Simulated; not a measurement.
Lr III, configuration [Rn] 5f14 7s1. Calculated with a radial shooting solver on a logarithmic mesh with Libxc functionals: scalar-relativistic Kohn-Sham, LB94 model potential, spin-polarised, spherical densities, finite nucleus; open shells are filled with parallel spins first (spin-orbit coupling, left out, can overturn this in heavy ions); Fermi nuclear charge, rms radius 5.95 fm (estimated from 0.836 A^(1/3) + 0.57 fm).

Unscreened Slater integrals over Kohn-Sham orbitals (eV). They are taken over the spin-up orbitals.

integral,value
"F0(7s,7s)",8.5862
"F0(7s,5f)",10.844
"G3(7s,5f)",0.62071
"F0(7s,6p)",10.347
"G1(7s,6p)",1.2786
"F0(7s,6s)",10.661
"G0(7s,6s)",0.47787
"F0(5f,5f)",25.345
"F2(5f,5f)",12.572
"F4(5f,5f)",8.2224
"F6(5f,5f)",6.0451
"F0(5f,6p)",19.069
"F2(5f,6p)",8.0500
"G2(5f,6p)",4.8734
"G4(5f,6p)",3.6454
"F0(5f,6s)",22.541
"G3(5f,6s)",6.7160
"F0(6p,6p)",16.557
"F2(6p,6p)",9.0493
"F0(6p,6s)",18.285
"G1(6p,6s)",10.937
"F0(6s,6s)",21.008

Time and hardware: the calculation behind this needed 0.4 s on one thread (processor not recorded).
